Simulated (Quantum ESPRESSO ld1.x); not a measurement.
Values are calculated unless marked as measured or tabulated.
Am29+, 66 electrons, occupied as [Kr] 4d10 4f14 5s2 5p4.

Code: ld1.x of Quantum ESPRESSO 7.5. Model: scalar-relativistic Kohn-Sham, LDA (Slater exchange, VWN5 correlation), spin-polarised, spherical densities, point nucleus; open shells are filled with parallel spins first.

Energy parts (hartree):
part                      energy
total                 -30018.982
kinetic                35931.690
electron-nucleus      -74557.122
Hartree                 9059.565
exchange-correlation    -453.115

Orbitals (lengths in bohr, moments of r in powers of bohr; r(max) is where P^2 peaks):
orbital	occ.	eigenvalue (hartree)	<r>	<r^4>	<r^2>	r(max)
1s up	1	-4644.93	0.01299	1.642e-07	0.0002383	0.0076
1s down	1	-4644.90	0.01299	1.642e-07	0.0002383	0.0076
2s up	1	-903.678	0.05454	0.00002213	0.003546	0.046
2s down	1	-903.661	0.05454	0.00002213	0.003546	0.046
2p up	3	-746.923	0.05131	0.00002088	0.003231	0.040
2p down	3	-746.900	0.05131	0.00002088	0.003231	0.040
3s up	1	-252.283	0.1407	0.0007768	0.02269	0.130
3s down	1	-252.265	0.1407	0.0007767	0.02269	0.130
3p up	3	-209.113	0.1457	0.0009500	0.02465	0.134
3p down	3	-209.094	0.1457	0.0009499	0.02465	0.134
3d up	5	-173.765	0.1327	0.0007337	0.02055	0.110
3d down	5	-173.746	0.1327	0.0007337	0.02055	0.110
4s up	1	-86.3815	0.3021	0.01507	0.1029	0.289
4s down	1	-86.3518	0.3020	0.01506	0.1029	0.289
4p up	3	-72.1817	0.3260	0.02100	0.1205	0.310
4p down	3	-72.1486	0.3259	0.02096	0.1204	0.310
4d up	5	-58.6637	0.3356	0.02531	0.1293	0.310
4d down	5	-58.6266	0.3354	0.02521	0.1291	0.310
4f up	7	-44.6466	0.3245	0.02523	0.1219	0.267
4f down	7	-44.6086	0.3241	0.02506	0.1216	0.267
5s up	1	-39.4547	0.5867	0.1990	0.3832	0.575
5s down	1	-39.3067	0.5861	0.1986	0.3826	0.575
5p up	3	-34.3693	0.6391	0.2828	0.4559	0.628
5p down	1	-34.2112	0.6389	0.2829	0.4558	0.628

The highest occupied level is 5p down at -930.93 eV. For comparison, the ionisation energy in NIST's Atomic Spectra Database is 940 eV (theoretical). In exact Kohn-Sham theory the highest level is minus the ionisation energy; the functional's error, spin-orbit coupling or QED terms that a run lacks, the filling of open shells and the uncertainty of a tabulated value can all part the two.

Beside tabulated values, note that scalar-relativistic runs lack spin-orbit coupling.

Run time: the run behind this took 0.91 s (wall time) on one thread (processor not recorded).
